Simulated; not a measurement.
Gas-phase electronic energies from the program, PBE0-D4/def2-TZVP geometries. CBS: MP2 limit from def2 TZ/QZ plus the TZ coupled-cluster correction, frozen cores. This one scheme is used for every species. DFT in def2-TZVPP. Scalar relativity is left out up to krypton. Each species was taken in one conformer, which may not be the lowest.

Consider the cleavage of the B–Si bond: `C[SiH2][BH][ZnH]` + HCl → `Cl[BH][ZnH]` + `C[SiH3]`.

```csv
level,ΔE (kJ/mol)
r2SCAN-D4,-112.3
HF/CBS(def2),-123.4
```

(1) What does CCSD(T)/CBS give? (An estimate is asked.)

Largest T1 diagnostic among the species: 0.015.

## Answers

(1) The program gave: -111.1 kJ/mol. The listed levels differ from it by -1.2, -12.3 kJ/mol.

The D4 term adds +5.1 kJ/mol with B3LYP and +3.2 kJ/mol with PBE0; it sums over pairs of atoms, weighted by their polarisabilities, and B3LYP, whose exchange is more repulsive, gets the larger term. In def2-TZVPP, CCSD(T) changes the Hartree–Fock value by +12.1 kJ/mol (the triples alone add −0.3 kJ/mol) and MP2 changes it by +4.3 kJ/mol.

B3LYP here is the variant with VWN-RPA as its local correlation; programs differ in this.

CCSD(T)/CBS has its own doubt, a few kJ/mol, so smaller differences from it don't rank the levels.

Wall-clock times of runs on species here (2 to 11 atoms): PBE0-D4/def2-TZVPP single point (4 runs), 0.2 to 4 s each; PBE0-D4/def2-TZVP vibrational analysis (3 runs), 1.5 to 56 s each. They ran on 2 to 4 threads of Arm Neoverse V1 or Arm Neoverse V2 (where recorded). Some hosts were shared, so the times are rough. The program was a development build.
